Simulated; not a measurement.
H3AlOSi, SMILES `O[Si][AlH2]` (charge 0, multiplicity 3).

Cartesian coordinates (Å):
SMILES: O[Si][AlH2]
```xyz
6

O      2.1871    -0.3613     0.5098
Si     0.7634    -1.1229     0.1778
Al    -1.3090     0.0665    -0.0355
H      2.2115     0.5949     0.5944
H     -1.2768     1.6441     0.1498
H     -2.5763    -0.8213    -0.3582
```
Charge 0, spin multiplicity 3.

Q: Give the CASSCF energy (for this triplet, the same as the ROHF energy) and the corrected energy for frozen-core SC-NEVPT2@CASSCF(2e,2o)/cc-pVTZ // PBE0-D3(BJ)/def2-TZVP.

A: 
```json
{
  "CASSCF energy": "-607.4809 Ha",
  "corrected_energy": "-607.8866 Ha"
}
```
